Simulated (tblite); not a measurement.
A tight-binding relaxation on `C=CBS[C@@](C)(F)C#CC`.

Computed with GFN2-xTB geometry optimisation, gas phase (tblite 0.8.0). Start geometry: from a force field or distance geometry. A driver script takes a list of jobs; this job's settings line and coordinates (Å) are shown.

Command:
```bash
OMP_NUM_THREADS=1 python probes_run.py task.json out
```

Input:
```
{"job": {"kind": "relax", "xc": "GFN2-xTB", "basis": "xTB"}, "charge": 0, "multiplicity": 1}
C      3.734300     1.164800     0.041200
C      2.944200     0.163300    -0.367200
B      1.543900     0.409900    -0.978400
S      0.460400    -1.040200    -1.531300
C     -0.422100    -1.275800     0.074500
C     -1.249900    -2.558300     0.001600
F      0.489600    -1.377400     1.101800
C     -1.304200    -0.125300     0.320500
C     -2.032200     0.807000     0.520900
C     -2.921700     1.950900     0.769900
H      4.697300     0.960100     0.470900
H      3.400600     2.198200    -0.051100
H      3.293100    -0.861600    -0.237500
H      1.131100     1.514100    -1.117700
H     -1.784400    -2.711300     0.966300
H     -0.579900    -3.426500    -0.160900
H     -1.988400    -2.503100    -0.816500
H     -2.428600     2.875000     0.406800
H     -3.119400     2.039800     1.859200
H     -3.868700     1.807000     0.228800
```

Task: Give the output.

Result: 
```
step      E/eV     max force
  0    -794.41030    1.138
  1    -794.45883    1.920
  2    -794.48416    1.352
  3    -794.50701    0.230
  4    -794.51028    0.113
  5    -794.51298    0.114
  6    -794.51418    0.116
  7    -794.51660    0.122
  8    -794.51829    0.129
  9    -794.51987    0.100
... (95 lines left out)
105    -795.12348    0.015
106    -795.12352    0.033
107    -795.12356    0.019
108    -795.12360    0.019
109    -795.12365    0.014
110    -795.12369    0.013
111    -795.12373    0.012
112    -795.12376    0.012
113    -795.12378    0.010
114    -795.12379    0.009
```

«max force» is the largest atomic force in eV/Å.

Task: From which step on does the largest force stay under 0.1 eV/Å, and how much energy is left to gain from there?

Result: From step 64 (0.100 eV/Å), 12.3 meV above the end.

In short: energy lowered by 16.5 kcal/mol over 114 steps; largest atomic force 0.009 eV/Å at the end.

Task: Where do the atoms end?

Result: 0.859 Å rms from the input after alignment:
```
atom  x, y, z in Å
C1     3.8811    1.4051   -0.2259
C2     3.0587    0.4799   -0.7197
B3     1.7322    0.0619   -0.0468
S4     0.7817   -1.2152   -0.8163
C5    -0.6642   -1.4345    0.3574
C6    -1.4716   -2.6404   -0.0925
F7    -0.1402   -1.6895    1.6127
C8    -1.4447   -0.2195    0.3908
C9    -2.0532    0.8138    0.4359
C10   -2.8162    2.0376    0.4726
H11    4.8093    1.6780   -0.7047
H12    3.6504    1.9267    0.6896
H13    3.3556   -0.0067   -1.6439
H14    1.3419    0.5480    0.9415
H15   -2.3033   -2.7987    0.5915
H16   -0.8349   -3.5218   -0.0954
H17   -1.8518   -2.4693   -1.0953
H18   -2.2325    2.8522    0.0450
H19   -3.0670    2.2834    1.5038
H20   -3.7364    1.9196   -0.0985
```

Task: Estimate the wall time. Hardware: an Intel Xeon at 2.50 GHz with one thread, on a shared host.

Result: About 3.4 s.
Labels such as C1 count atoms from 1, the log's own numbers from 0.
